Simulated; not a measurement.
Q: Species: Md6+. Configuration: [Rn] 5f9. Method: scalar-relativistic Kohn-Sham, BLYP, spin-polarised, spherical densities, finite nucleus; open shells are filled with parallel spins first (spin-orbit coupling, left out, can overturn this in heavy ions); Fermi nuclear charge, rms radius 5.89 fm (estimated from 0.836 A^(1/3) + 0.57 fm); computed with a radial shooting solver on a logarithmic mesh with Libxc functionals. Some entries of the table are withheld. Estimate them.

orbital,occ.,eigenvalue (eV),<1/r> (bohr^-1)
1s down,1,-146311.1,146.7
1s up,1,-146311.1,146.7
2s up,1,-28463.45,34.66
2s down,1,-28463.42,34.66
2p up,3,-22791.11,27.27
2p down,3,-22791.08,27.27
3s up,1,-7461.674,12.64
3s down,1,-7460.787,12.64
3p up,3,-5919.814,10.60
3p down,3,-5918.864,10.60
3d up,5,-4769.752,9.712
3d down,5,-4768.996,9.713
4s up,1,-2065.316,5.544
4s down,1,-2064.752,5.543
4p up,3,-1563.531,4.741
4p down,3,-1563.064,4.740
4d up,5,-1125.381,4.273
4d down,5,-1124.854,4.273
4f up,7,-685.3827,3.934
4f down,7,-684.5390,3.934
5s up,1,-546.3005,2.575
5s down,1,-543.6877,2.581
5p up,3,-384.4090,2.184
5p down,3,-381.1430,2.190
5d up,5,-232.6146,1.849
5d down,5,-228.9705,1.852
6s up,1,(1),1.149
6s down,1,(2),1.139
6p up,3,-101.2501,(3)
6p down,3,-99.3161,(4)
5f up,7,-91.6973,1.382
5f down,2,-88.2138,1.374

A: 
(1) 6s up eigenvalue (eV): -143.9160
(2) 6s down eigenvalue (eV): -141.1418
(3) 6p up <1/r> (bohr^-1): 0.9281
(4) 6p down <1/r> (bohr^-1): 0.9166

The run behind this took 0.26 s of wall time on one thread (processor not recorded).
